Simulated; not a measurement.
A structure relaxed at r2SCAN-D4/def2-SVP, charge 0, singlet:

Cartesian coordinates in Å:
```
As 1.596 1.758 -0.074
H 0.895 3.107 0.045
H 1.899 1.757 1.437
O 0.032 0.838 -0.018
C 0.154 -0.573 -0.102
C -1.236 -1.152 -0.255
H 0.792 -0.870 -0.962
H 0.638 -0.980 0.811
H -1.196 -2.251 -0.309
H -1.865 -0.864 0.600
H -1.710 -0.770 -1.173
```

Question: Give its formula, name or SMILES.

Answer: AsH2(OEt) (C2H7AsO).

Question: Summarise the bond lengths by kind (pairs closer than 1.2 times the sum of covalent radii, bridged metal pairs left out).

Answer: 1 × C–O 1.42 Å; 1 × As–O 1.82 Å; 1 × C–C 1.51 Å; 5 × C–H 1.10 to 1.11 Å; 2 × As–H 1.52 to 1.54 Å.

Time and hardware: the r2SCAN-D4/def2-SVP relaxation behind this (11 atoms in its input) needed 16 s of wall time on 4 threads of Arm Neoverse V1. The host was shared, so the time is rough. The program was a development build.
